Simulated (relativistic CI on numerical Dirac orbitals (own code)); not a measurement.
**Line list: Forbidden lines, Cn⁵⁹⁺**

Computed by Dirac-Coulomb-Breit CI, orbitals from a KLI potential per configuration, a model potential for QED, unscaled Slater integrals (own radial code, finite nucleus).

CI space (outside the closed core [Ar] 3d10): 4s2 4p6 4d10 4f7, 4s2 4p6 4d9 4f8, 4s2 4p6 4d10 4f6 5s, 4s2 4p5 4d10 4f8, 4s2 4p6 4d10 4f5 5s2, 4s2 4p6 4d10 4f6 5p, 4s 4p6 4d10 4f8, 4s2 4p6 4d10 4f6 6s, 4p6 4d10 4f9, 4p6 4d10 4f7 5s2. Levels of other configurations are missing.

```
λ vac (nm)                           Lower                           Upper  Type   A (s⁻¹)  E lower (cm⁻¹)  E upper (cm⁻¹)
    26.579    4s2 4p6 4d10 4f7 6P°_7/2 [2]   4s2 4p6 4d10 4f7 6P°_5/2 [23]    M1  7.25e+05          262253          638489
    27.438    4s2 4p6 4d10 4f7 4H°_9/2 [3]  4s2 4p6 4d10 4f7 4K°_11/2 [32]    M1  2.50e+05          324098          688556
    28.202    4s2 4p6 4d10 4f7 6P°_7/2 [2]   4s2 4p6 4d10 4f7 6D°_9/2 [21]    M1  4.14e+05          262253          616832
    29.016    4s2 4p6 4d10 4f7 4F°_5/2 [4]   4s2 4p6 4d10 4f7 6D°_3/2 [30]    M1  1.42e+06          326526          671169
    30.257    4s2 4p6 4d10 4f7 4H°_9/2 [3]   4s2 4p6 4d10 4f7 6D°_7/2 [26]    M1  2.19e+05          324098          654597
    30.439   4s2 4p6 4d10 4f7 4K°_17/2 [5]  4s2 4p6 4d10 4f7 2M°_19/2 [29]    M1  3.09e+05          337829          666351
    30.625    4s2 4p6 4d10 4f7 4D°_7/2 [1]    4s2 4p6 4d10 4f7 4F°_5/2 [4]    M1  1.05e+06               0          326526
    30.809   4s2 4p6 4d10 4f7 2H°_11/2 [6]   4s2 4p6 4d10 4f7 4G°_9/2 [34]    M1  3.46e+05          365725          690308
    30.855    4s2 4p6 4d10 4f7 4D°_7/2 [1]    4s2 4p6 4d10 4f7 4H°_9/2 [3]    M1  5.53e+05               0          324098
    30.976   4s2 4p6 4d10 4f7 2H°_11/2 [6]  4s2 4p6 4d10 4f7 4K°_11/2 [32]    M1  6.52e+05          365725          688556
    31.554    4s2 4p6 4d10 4f7 4H°_9/2 [3]  4s2 4p6 4d10 4f7 6I°_11/2 [24]    M1  5.25e+05          324098          641012
    31.901   4s2 4p6 4d10 4f7 4K°_17/2 [5]  4s2 4p6 4d10 4f7 6I°_15/2 [25]    M1  3.52e+05          337829          651296
    32.055    4s2 4p6 4d10 4f7 4F°_5/2 [4]   4s2 4p6 4d10 4f7 6P°_5/2 [23]    M1  8.62e+05          326526          638489
    32.072   4s2 4p6 4d10 4f7 2I°_13/2 [8]  4s2 4p6 4d10 4f7 4H°_13/2 [31]    M1  5.62e+05          371992          683790
    33.036    4s2 4p6 4d10 4f7 6P°_7/2 [2]   4s2 4p6 4d10 4f7 8S°_7/2 [19]    M1  1.65e+06          262253          564949
    33.302    4s2 4p6 4d10 4f7 2G°_9/2 [9]   4s2 4p6 4d10 4f7 4G°_9/2 [34]    M1  1.88e+05          390022          690308
    33.585   4s2 4p6 4d10 4f7 4S°_3/2 [10]   4s2 4p6 4d10 4f7 6D°_1/2 [33]    M1  9.45e+05          390878          688632
    34.161    4s2 4p6 4d10 4f7 4H°_9/2 [3]   4s2 4p6 4d10 4f7 6D°_9/2 [21]    M1  5.01e+05          324098          616832
    34.373   4s2 4p6 4d10 4f7 2H°_11/2 [6]  4s2 4p6 4d10 4f7 6I°_13/2 [27]    M1  3.33e+05          365725          656654
    34.484   4s2 4p6 4d10 4f7 4K°_17/2 [5]  4s2 4p6 4d10 4f7 6I°_17/2 [22]    M1  7.43e+05          337829          627821
    35.022    4s2 4p6 4d10 4f7 2F°_7/2 [7]   4s2 4p6 4d10 4f7 6D°_7/2 [26]    M1  5.93e+05          369065          654597
    35.129   4s2 4p6 4d10 4f7 2I°_13/2 [8]  4s2 4p6 4d10 4f7 6I°_13/2 [27]    M1  7.68e+04          371992          656654
    35.508  4s2 4p6 4d10 4f7 4I°_15/2 [11]  4s2 4p6 4d10 4f7 4H°_13/2 [31]    M1  9.15e+04          402164          683790
    35.803   4s2 4p6 4d10 4f7 2I°_13/2 [8]  4s2 4p6 4d10 4f7 6I°_15/2 [25]    M1  2.08e+05          371992          651296
    37.172   4s2 4p6 4d10 4f7 2I°_13/2 [8]  4s2 4p6 4d10 4f7 6I°_11/2 [24]    M1  1.61e+05          371992          641012
    38.131    4s2 4p6 4d10 4f7 4D°_7/2 [1]    4s2 4p6 4d10 4f7 6P°_7/2 [2]    M1  8.14e+05               0          262253
    39.294  4s2 4p6 4d10 4f7 4I°_15/2 [11]  4s2 4p6 4d10 4f7 6I°_13/2 [27]    M1  1.39e+05          402164          656654
    39.824   4s2 4p6 4d10 4f7 2H°_11/2 [6]   4s2 4p6 4d10 4f7 6D°_9/2 [21]    M1  1.15e+05          365725          616832
    39.842    4s2 4p6 4d10 4f7 2G°_9/2 [9]  4s2 4p6 4d10 4f7 6I°_11/2 [24]    M1  8.18e+04          390022          641012
    40.360    4s2 4p6 4d10 4f7 2F°_7/2 [7]   4s2 4p6 4d10 4f7 6D°_9/2 [21]    M1  9.95e+04          369065          616832
```

Terms are leading LS components. Brackets give the number of a level in order of energy, since labels repeat. The list gives strong lines, with weight on those to low levels, among the lowest 400 of 8893 levels, so that lines to higher ones, which can be the strongest, are missing. Levels whose partners in the same complex of configurations lie outside the list can be far off, and so can their lines. Rates are taken at the computed energies, electric ones in the length gauge.

At this charge energies of transitions that change n are usually good to better than 1 %, and those within a shell (Δn = 0) to a few per cent.

LS names give the leading component of a level, which can be under half, so a name can repeat, a term be missing and a line seem to break the LS rules.

The run behind this took 12 s of wall time on one thread (processor not recorded).
